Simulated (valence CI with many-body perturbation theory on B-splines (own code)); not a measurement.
Energy levels of Rn⁶⁴⁺

Method: relativistic CI+MBPT: four valence electrons over a frozen Dirac-Fock core [Ar], a basis of 7 s, 7 p, 8 d, 6 f, 4 g, 1 h functions for each j, with the one-electron correlation potential Σ1 (screened to all orders), the two-electron term Σ2, the three-electron term Σ3, Breit, model QED; selected single and double excitations, second order for the rest, scaled by the run's own slope (own B-spline code, finite nucleus).

The last digits are not significant, and no measured levels were compared; by estimate large intervals hold to a few tenths of a per cent, small ones and those within an open d or f shell to about a per cent. Excitations out of the core, of the other parity, are not computed and may begin above about 296 eV (a cautious bound); beyond it only levels of the ground parity were kept, without lifetimes. Only levels of the ground parity were solved; by the run's estimate the other parity begins above the list, which can be wrong where configurations are misplaced.

Levels 1 to 31 of 31, with energies above the lowest level, (3d3/2^4) J=0. "Leading %" is the weight of the configuration and term that name the level; weights of strongly mixed levels are sums over their largest components and can fall short. In the jj column 3d3/2^4 stands for four electrons in 3d with j = 3/2.

```csv
No.,Configuration,Term,J,E (eV),Leading %,Second component,g,Leading jj
1,3d4,3P,0,0.00,61,23 % 3d4 5D,,3d3/2^4 (100 %)
2,3d4,5D,1,137.58,53,47 % 3d4 3P,1.485,3d3/2^3 3d5/2 (100 %)
3,3d4,3F,4,151.09,27,26 % 3d4 1G,1.045,3d3/2^3 3d5/2 (100 %)
4,3d4,5D,2,156.76,25,21 % 3d4 1D,1.165,3d3/2^3 3d5/2 (98 %)
5,3d4,3F,3,160.41,32,20 % 3d4 3G,1.086,3d3/2^3 3d5/2 (99 %)
6,3d4,5D,2,284.99,60,14 % 3d4 3P,1.324,3d3/2^2 3d5/2^2 (99 %)
7,3d4,5D,0,285.62,68,24 % 3d4 1S,,3d3/2^2 3d5/2^2 (99 %)
8,3d4,3H,4,288.42,40,32 % 3d4 5D,1.125,3d3/2^2 3d5/2^2 (100 %)
9,3d4,5D,3,291.32,48,27 % 3d4 3G,1.186,3d3/2^2 3d5/2^2 (98 %)
10,3d4,3H,5,294.45,66,34 % 3d4 3G,1.074,3d3/2^2 3d5/2^2 (100 %)
11,3d4,1I,6,297.36,56,44 % 3d4 3H,1.056,3d3/2^2 3d5/2^2 (100 %)
12,3d4,3D,1,302.73,46,37 % 3d4 3P,1.023,3d3/2^2 3d5/2^2 (99 %)
13,3d4,3F,3,304.79,45,24 % 3d4 3G,1.035,3d3/2^2 3d5/2^2 (99 %)
14,3d4,3G,4,305.64,51,42 % 3d4 1G,1.023,3d3/2^2 3d5/2^2 (99 %)
15,3d4,3F,2,308.53,34,29 % 3d4 3P,1.061,3d3/2^2 3d5/2^2 (99 %)
16,3d4,3F,2,324.25,55,27 % 3d4 3P,0.946,3d3/2^2 3d5/2^2 (99 %)
17,3d4,3F,4,330.58,65,30 % 3d4 1G,1.163,3d3/2^2 3d5/2^2 (99 %)
18,3d4,1D,2,347.58,51,25 % 3d4 3P,1.086,3d3/2^2 3d5/2^2 (98 %)
19,3d4,1S,0,369.63,56,43 % 3d4 3P,,3d3/2^2 3d5/2^2 (96 %)
20,3d4,5D,4,436.39,43,24 % 3d4 3H,1.171,3d3/2 3d5/2^3 (99 %)
21,3d4,3F,3,438.19,40,37 % 3d4 5D,1.218,3d3/2 3d5/2^3 (99 %)
22,3d4,3D,1,444.70,43,30 % 3d4 3P,1.057,3d3/2 3d5/2^3 (99 %)
23,3d4,3G,5,445.21,66,34 % 3d4 3H,1.126,3d3/2 3d5/2^3 (100 %)
24,3d4,3H,6,445.22,56,44 % 3d4 1I,1.077,3d3/2 3d5/2^3 (100 %)
25,3d4,3F,2,455.85,45,36 % 3d4 3P,1.045,3d3/2 3d5/2^3 (99 %)
26,3d4,3D,3,457.96,37,29 % 3d4 1F,1.078,3d3/2 3d5/2^3 (100 %)
27,3d4,1S,0,466.96,66,29 % 3d4 3P,,3d3/2 3d5/2^3 (95 %)
28,3d4,1G,4,476.81,61,25 % 3d4 3F,1.044,3d3/2 3d5/2^3 (99 %)
29,3d4,3F,3,477.05,63,33 % 3d4 1F,1.049,3d3/2 3d5/2^3 (100 %)
30,3d4,3P,1,477.85,86,11 % 3d4 3D,1.371,3d3/2 3d5/2^3 (100 %)
31,3d4,1D,2,481.66,53,26 % 3d4 3P,1.106,3d3/2 3d5/2^3 (97 %)
```

The ionisation energy to 3d3 2D_3/2 of the next ion comes out as 7284.2 eV (NIST: 7283 ± 24 eV (theoretical)). All 31 levels together are meant to be complete up to 295.57 eV.

The run behind this took 22 s of wall time on one thread of Intel Xeon at 2.3 GHz. The host was shared with other jobs, which can slow a run.
